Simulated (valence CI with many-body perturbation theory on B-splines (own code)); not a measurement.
# Rf81+: calculated level list

Calculated by relativistic CI+MBPT: five valence electrons over a frozen Dirac-Fock core [Ar], radial functions for each j: 7 s, 7 p, 8 d, 6 f, 4 g, 1 h, with the one-electron correlation potential Σ1 (screened to all orders), the two-electron term Σ2, the three-electron term Σ3, Breit, model QED; selected single and double excitations, second order for the rest, scaled by the run's own slope (own B-spline code, finite nucleus).

No measured spectrum was set against this ion. As an estimate, large intervals hold to a few tenths of a per cent, small ones and those within an open d or f shell to about a per cent. Excitations out of the core, of the other parity, are not computed and may begin above about 399 eV (a cautious bound); beyond it only levels of the ground parity were kept, without lifetimes. Only levels of the ground parity were solved; by the run's estimate the other parity begins above the list, which can be wrong where configurations are misplaced.

Levels 1 to 27 of 27, with energies above the lowest level, (3d3/2^4 3d5/2) J=5/2. "Leading %" is the weight of the configuration and term that name the level; weights of strongly mixed levels are sums over their largest components and can fall short. In the jj column 3d3/2^4 stands for four electrons in 3d with j = 3/2. Lifetimes count E1, E2, E3, M1 and M2 decay at the calculated energies, and are blank where another channel may lead or the interval is too uncertain; long ones can be off by a factor of two.

```
No.  Configuration  Term     J  E (eV)  Leading %  Second component               Leading jj  Lifetime
  1            3d5    2D   5/2    0.00         29       21 % 3d5 2F    3d3/2^4 3d5/2 (100 %)          
  2            3d5    6S   5/2  333.79         27       26 % 3d5 4P  3d3/2^3 3d5/2^2 (100 %)   1.87 ns
  3            3d5    2H  11/2  347.99         48       26 % 3d5 4G  3d3/2^3 3d5/2^2 (100 %)          
  4            3d5    4G   7/2  348.95         29       28 % 3d5 2F  3d3/2^3 3d5/2^2 (100 %)   4.60 ns
  5            3d5    4D   3/2  354.12         36       25 % 3d5 4P  3d3/2^3 3d5/2^2 (100 %)   2.21 ns
  6            3d5    2G   9/2  359.37         39       23 % 3d5 4F  3d3/2^3 3d5/2^2 (100 %)   6.96 μs
  7            3d5    2D   5/2  367.24         44       22 % 3d5 2F  3d3/2^3 3d5/2^2 (100 %)    306 ns
  8            3d5    2F   7/2  373.13         38       38 % 3d5 2G  3d3/2^3 3d5/2^2 (100 %)   69.6 ns
  9            3d5    2S   1/2  377.83         38       29 % 3d5 4P   3d3/2^3 3d5/2^2 (99 %)   1.91 μs
 10            3d5    2D   3/2  406.28         69       14 % 3d5 4F   3d3/2^3 3d5/2^2 (99 %)          
 11            3d5    6S   5/2  681.67         41       26 % 3d5 4G   3d3/2^2 3d5/2^3 (99 %)          
 12            3d5    4G  11/2  692.25         52       48 % 3d5 2I  3d3/2^2 3d5/2^3 (100 %)          
 13            3d5    4D   7/2  694.70         52       43 % 3d5 4G  3d3/2^2 3d5/2^3 (100 %)          
 14            3d5    4G   9/2  696.45         66       34 % 3d5 2G  3d3/2^2 3d5/2^3 (100 %)          
 15            3d5    2I  13/2  697.47        100                    3d3/2^2 3d5/2^3 (100 %)          
 16            3d5    4D   1/2  708.60         80       20 % 3d5 2S  3d3/2^2 3d5/2^3 (100 %)          
 17            3d5    2F   5/2  709.69         43       34 % 3d5 4D  3d3/2^2 3d5/2^3 (100 %)          
 18            3d5    4P   3/2  709.84         54       36 % 3d5 4F  3d3/2^2 3d5/2^3 (100 %)          
 19            3d5    2H   9/2  716.56         54       46 % 3d5 4F  3d3/2^2 3d5/2^3 (100 %)          
 20            3d5    2G   7/2  719.87         61       36 % 3d5 2F  3d3/2^2 3d5/2^3 (100 %)          
 21            3d5    2D   3/2  724.17         80       19 % 3d5 4D   3d3/2^2 3d5/2^3 (99 %)          
 22            3d5    4F   5/2  726.30         66       27 % 3d5 2D  3d3/2^2 3d5/2^3 (100 %)          
 23            3d5    2G   7/2  734.59         50       30 % 3d5 2F  3d3/2^2 3d5/2^3 (100 %)          
 24            3d5    4P   1/2  736.40         52       46 % 3d5 2P   3d3/2^2 3d5/2^3 (99 %)          
 25            3d5    2G   9/2  748.43         82       10 % 3d5 4F  3d3/2^2 3d5/2^3 (100 %)          
 26            3d5    2P   3/2  774.32         74       23 % 3d5 2D  3d3/2^2 3d5/2^3 (100 %)          
 27            3d5    2D   5/2  782.04         84        9 % 3d5 2F  3d3/2^2 3d5/2^3 (100 %)
```

The ionisation energy to 3d4 3P_0 of the next ion comes out as 11179 eV (NIST: 11180 ± 160 eV (theoretical)). All 27 levels together are meant to be complete up to 399.15 eV.

Time and hardware: the run behind this took 38 s on one thread of Intel Xeon at 2.3 GHz. The host was shared with other jobs.
